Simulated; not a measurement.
**Ligand exchange: SiH(CH3)(OH)(SiH3) + In(CH3)(OH)2 → SiH(OH)2(SiH3) + In(CH3)2(OH)**

Species: SiH(CH3)(OH)(SiH3), singlet; In(CH3)(OH)2, singlet; SiH(OH)2(SiH3), singlet; In(CH3)2(OH), singlet. The partners trade CH3 for OH: Si–CH3 and In–OH bonds give way to Si–OH and In–CH3.

Shapes, held fixed at every level: PBE0-D4/def2-TZVP. Flexible molecules stand in one conformer, not always the lowest. Programs: an electronic-structure code. Electronic energies: no zero-point or thermal term.

| level | kind | ΔE (kJ/mol) | less CCSD(T)/def2-TZVPP | core time (sum over the molecules) |
| --- | --- | --- | --- | --- |
| HF/def2-SVP | Hartree–Fock | -51.3 | +4.9 | – |
| HF/def2-TZVPP | Hartree–Fock | -59.1 | -2.9 | – |
| r2SCAN-D4/def2-TZVPP | meta-GGA | -51.0 | +5.2 | 55 s |
| B3LYP-D4/def2-TZVPP | global hybrid | -52.9 | +3.3 | 61 s |
| r2SCAN0-D4/def2-TZVPP | global hybrid | -55.4 | +0.8 | 61 s |
| B2PLYP/def2-TZVPP | double hybrid | -54.2 | +2.0 | 69 s |
| CCSD(T)/def2-SVP | coupled cluster or CI | -43.1 | +13.1 | 57 s |
| CCSD(T)/def2-TZVPP | coupled cluster or CI | -56.2 | 0.0 | 19 min |

The highest level, CCSD(T)/def2-TZVPP, gives ΔE = -56.2 kJ/mol; the levels span -59.1 to -43.1. The column of differences is taken from that level and isn't an error. No measured value is set beside it here. For atoms past krypton def2 sets carry core potentials with scalar relativity. Outer-core shells of In are correlated, in sets that cover them unevenly. Core time is wall time times threads, on shared x86 and Arm servers, and rough.

Cost: 27 timed runs behind this (inputs of 9 to 12 atoms) needed 2.6 s to 2.4 min of wall time each (median 4.6 s), on 2 to 4 threads of AMD EPYC 7R13 (where recorded), plus one NVIDIA H100 GPU for 2 of the runs. Some hosts and some GPUs were shared with other jobs. The program was a development build.
